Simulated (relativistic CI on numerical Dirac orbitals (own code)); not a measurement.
## Rg³³⁺: sensitivity of the levels to the model

Base calculation: Dirac-Coulomb-Breit CI, KLI orbitals optimised for each configuration, a model potential for QED, unscaled Slater integrals.

Configurations in the expansion (outside the closed core [Kr] 4d10 4f14): 5s2 5p6 5d10, 5s2 5p6 5d9 5f, 5s2 5p6 5d9 6s, 5s2 5p6 5d9 5g, 5s2 5p5 5d10 5f, 5s2 5p6 5d9 6p, 5s2 5p5 5d10 5g, 5s 5p6 5d10 5f, 5s2 5p6 5d9 6d. Double excitations out of closed p, d and f shells are left out; levels of such configurations are missing from the list, as are those of other unlisted configurations, and high levels can miss mixing partners.

Variants: (1) one mean potential for all configurations. Shifts of the energy above 5s2 5p6 5d10 1S_0, in cm⁻¹, for the lowest level and the first level of each name with at least 55 % of one term (blank where a level changes its place among those of its configuration and J or its character, or is not in the variant):

```csv
Level,Base,Δ(1)
5s2 5p6 5d10 1S_0,0,0
5s2 5p6 5d9 5f 3P°_0,1547276,-1606
5s2 5p6 5d9 5f 3P°_1,1568749,-1604
5s2 5p6 5d9 5f 3H°_5,1594304,-1596
5s2 5p6 5d9 5f 3F°_3,1616518,-1585
5s2 5p6 5d9 5f 3H°_6,1649537,-1639
5s2 5p6 5d9 5f 3F°_4,1682730,-1622
5s2 5p6 5d9 5f 3G°_5,1695020,-1620
5s2 5p6 5d9 5f 3D°_1,1753606,-1637
5s2 5p6 5d9 6s 3D_3,1841345,-3567
5s2 5p6 5d9 6s 1D_2,1853512,-3536
5s2 5p6 5d9 5f 3H°_4,1867029,-1692
5s2 5p6 5d9 5f 3G°_3,1915404,-1674
5s2 5p6 5d9 6s 3D_1,2122523,-3301
```

At this charge energies of transitions that change n are usually good to better than 1 %, and those within a shell (Δn = 0) to a few per cent.

Ionisation energy from the two ground configurations alone: base 1140 eV.

LS names give the leading component of a level, which can be under half, so a name can repeat, a term be missing and a line seem to break the LS rules.

Time and hardware: of two timed runs behind this, the shorter took 0.63 s of wall time and the longer 1.4 s, on one thread of Arm Neoverse N1. The hosts were shared with other jobs.
